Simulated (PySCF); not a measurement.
Al2(mu-F)2(OH)4 (Al2F2H4O4), SMILES [OH][Al]([OH])[F].[OH][Al]([OH])[F] (of the two monomers; the molecule is their bridged dimer), neutral, multiplicity 1.

Coordinates come from a B3LYP-D3(BJ)/def2-SVP optimisation. The isomer is the one that the SMILES or the coordinates give; other isomers of the formula were not compared. The values are those of a single conformer.

Two levels are set side by side: TDA-PBE/def2-SVPD (PySCF) and TDA-M06-2X/def2-SVPD (PySCF). Vertical, same geometry. The lowest singlet is HOMO→LUMO 100 % with PBE and HOMO→LUMO 65 %, HOMO−1→LUMO+1 19 % with the other functional; states are paired by order. Differences are taken from unrounded values.

| quantity | TDA-M06-2X | TDA-PBE | TDA-PBE minus TDA-M06-2X |
|---|---|---|---|
| lowest singlet excitation (eV) | 7.71 | 5.91 | -1.80 |
| lowest triplet excitation (TDA) (eV) | 7.40 | 5.79 | -1.62 |
| first bright state (f over 0.05) (eV) | 8.25 | 6.46 | -1.79 |
| its oscillator strength | 0.25 | 0.07 | -0.18 |

Functionals without exact exchange tend to place singlet excitations lower, as here. Differences between two approximate levels are no errors against the true value.

Rough cost on one machine, each run with all the roots and properties that it gave: TDA-M06-2X against TDA-PBE about 10 times.
